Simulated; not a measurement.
All-electron atom: Pa IX in [Hg] 6p3.

Calculated with a radial shooting solver on a logarithmic mesh with Libxc functionals: scalar-relativistic Kohn-Sham, LDA (Slater exchange, VWN5 correlation), spin-polarised, spherical densities, finite nucleus; open shells are filled with parallel spins first (spin-orbit coupling, left out, can overturn this in heavy ions); Fermi nuclear charge, rms radius 5.6995 fm.

Energy parts (hartree):
part                       energy
total                 -27163.0247
kinetic                31755.7758
electron-nucleus      -68291.1093
Hartree                 9817.6671
exchange-correlation    -445.3582

Orbitals (lengths in bohr, moments of r in powers of bohr; <r^-3> diverges for s and p1/2):
| orbital | occ. | eigenvalue (hartree) | <1/r> | <r^2> | <r> | <r^-3> |
|---|---|---|---|---|---|---|
| 1s up | 1 | -4149.364 | 120.1 | 0.0002705 | 0.01389 | - |
| 1s down | 1 | -4149.357 | 120.1 | 0.0002705 | 0.01389 | - |
| 2s up | 1 | -775.8733 | 28.31 | 0.004046 | 0.05831 | - |
| 2s down | 1 | -775.8697 | 28.31 | 0.004046 | 0.05831 | - |
| 2p up | 3 | -648.3570 | 23.81 | 0.003593 | 0.05414 | 45310 |
| 2p down | 3 | -648.3520 | 23.81 | 0.003593 | 0.05414 | 45310 |
| 3s up | 1 | -198.0345 | 10.45 | 0.02591 | 0.1504 | - |
| 3s down | 1 | -198.0303 | 10.45 | 0.02591 | 0.1504 | - |
| 3p up | 3 | -162.5157 | 9.178 | 0.02765 | 0.1543 | 10940 |
| 3p down | 3 | -162.5112 | 9.178 | 0.02765 | 0.1543 | 10940 |
| 3d up | 5 | -131.0118 | 8.529 | 0.02300 | 0.1403 | 1229 |
| 3d down | 5 | -131.0075 | 8.529 | 0.02300 | 0.1403 | 1229 |
| 4s up | 1 | -52.91303 | 4.559 | 0.1200 | 0.3262 | - |
| 4s down | 1 | -52.90667 | 4.559 | 0.1200 | 0.3262 | - |
| 4p up | 3 | -41.29217 | 4.022 | 0.1397 | 0.3508 | 2862 |
| 4p down | 3 | -41.28534 | 4.022 | 0.1397 | 0.3508 | 2862 |
| 4d up | 5 | -29.37823 | 3.634 | 0.1527 | 0.3643 | 292.2 |
| 4d down | 5 | -29.37089 | 3.634 | 0.1526 | 0.3642 | 292.3 |
| 4f up | 7 | -16.67948 | 3.290 | 0.1535 | 0.3619 | 64.88 |
| 4f down | 7 | -16.67194 | 3.290 | 0.1535 | 0.3618 | 64.90 |
| 5s up | 1 | -14.60819 | 2.055 | 0.5164 | 0.6799 | - |
| 5s down | 1 | -14.59236 | 2.055 | 0.5160 | 0.6797 | - |
| 5p up | 3 | -11.00530 | 1.779 | 0.6535 | 0.7634 | 678.0 |
| 5p down | 3 | -10.98727 | 1.781 | 0.6517 | 0.7625 | 679.1 |
| 5d up | 5 | -7.14643 | 1.482 | 0.8991 | 0.8913 | 56.96 |
| 5d down | 5 | -7.11825 | 1.488 | 0.8908 | 0.8875 | 57.42 |
| 5f up | 0 | -3.58801 | 1.049 | 1.717 | 1.220 | 7.127 |
| 5f down | 0 | -3.52367 | 1.064 | 1.675 | 1.205 | 7.394 |
| 6s up | 1 | -5.12661 | 0.9446 | 2.181 | 1.403 | - |
| 6s down | 1 | -5.03104 | 0.9521 | 2.163 | 1.396 | - |
| 6p up | 3 | -4.08559 | 0.8115 | 2.876 | 1.611 | 156.6 |
| 6p down | 0 | -3.97869 | 0.8130 | 2.881 | 1.611 | 157.8 |
| 7s up | 0 | -2.53498 | 0.5260 | 7.040 | 2.521 | - |
| 7s down | 0 | -2.48284 | 0.5153 | 7.242 | 2.559 | - |

The highest occupied level is 6p up at -111.17 eV. The spin density at the nucleus is -38.12 e/bohr^3 (1s -4.89, 2s 1.33, 3s 1.09, 4s -0.08, 5s -1.47, 6s -34.11).

The run behind this needed 0.28 s of wall time on one thread (processor not recorded).
